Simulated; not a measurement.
Someone proposes this structure and relaxes it. [CaH3]−, start shape: trigonal planar.

```xyz
4

Ca     0.0000     0.0000     0.0000
H      2.0934     0.0000     0.0000
H     -1.0467     1.8129     0.0000
H     -1.0467    -1.8129     0.0000
```
Charge -1, spin multiplicity 1.

The numbers are results of frozen-core CCSD(T)/def2-TZVPD, restricted as run, not measurements.

After 4 energy evaluations the energy has fallen by 0.61 kcal/mol and the intended bonds are there, in a shape that is trigonal planar. The end point (D3h): minimum.

Final distances Ca1–H2 2.153 Å, Ca1–H3 2.153 Å, Ca1–H4 2.153 Å; angles at Ca1 120, 120, 120°.

Frozen core orbitals: 5, fewer than the noble-gas cores hold. Bonds are judged by distance (1.2 times the sum of covalent radii, 1.32 for bridging hydrogen, 1.5 where pieces are held stiffly; atoms across a flat four-ring of two O, N, S or halogen bridges, and doubly bridged s-block atoms, are not joined).
